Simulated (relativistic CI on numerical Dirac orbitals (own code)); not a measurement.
**Slater and spin-orbit integrals, Cf⁷⁵⁺**

Computed by Dirac-Coulomb-Breit CI, separate exchange-only KLI orbitals for each configuration, a model potential for QED, unscaled Slater integrals (own radial code, finite nucleus).

Slater integrals F^k, G^k are unscaled and averaged over j, outside the closed core [Ne]; ζ comes from projecting the Hamiltonian with its Breit term on Σ l·s of the shell.

- 3s2.3p6.3d5: F^2(3d,3d) = 851170, F^4(3d,3d) = 549940, ζ(3d) = 868210 cm⁻¹; <r>(3d) = 0.12, <r^2>(3d) = 0.01667 (bohr units).
- 3s2.3p5.3d6: ζ(3p) = 7.2378e+06, F^2(3d,3d) = 850460, F^4(3d,3d) = 549450, F^2(3p,3d) = 740070, G^1(3p,3d) = 786310, G^3(3p,3d) = 523610, ζ(3d) = 863750 cm⁻¹; <r>(3p) = 0.1315, <r^2>(3p) = 0.02022, <r>(3d) = 0.1201, <r^2>(3d) = 0.0167 (bohr units).
- 3s2.3p4.3d7: F^2(3p,3p) = 726540, ζ(3p) = 7.2369e+06, F^2(3d,3d) = 849730, F^4(3d,3d) = 548950, F^2(3p,3d) = 739750, G^1(3p,3d) = 786380, G^3(3p,3d) = 523540, ζ(3d) = 859300 cm⁻¹; <r>(3p) = 0.1316, <r^2>(3p) = 0.02023, <r>(3d) = 0.1202, <r^2>(3d) = 0.01672 (bohr units).

Problem. Give the Racah parameters of the d shell in 3s2.3p6.3d5.

Solution. B = F²/49 − 5F⁴/441 = 11136 cm⁻¹ and C = 35F⁴/441 = 43646 cm⁻¹.

Averages of the first 10 configurations, taken without configuration mixing, which lowers the lowest level and can move excited configurations by several eV; other configurations of the list can lie among them:

```tsv
Configuration	Parity	States	Average energy above the lowest level (eV)
3s2.3p6.3d5	even	252	547.9
3s2.3p5.3d6	odd	1260	1638.7
3s2.3p4.3d7	even	1800	2741.6
3s.3p6.3d6	even	420	2905.2
3p6.3d7	even	120	5278.7
3s.3p5.3d7	odd	1440	3993.6
3s2.3p6.3d4.4s	even	420	4105.1
3s2.3p6.3d4.4p	odd	1260	4591.6
3s2.3p4.3d6.4s	even	6300	6272.4
3s2.3p5.3d5.4s	odd	3024	5182.6
```

Timing: the calculation behind this took 1.9 s of wall time on one thread (processor not recorded).
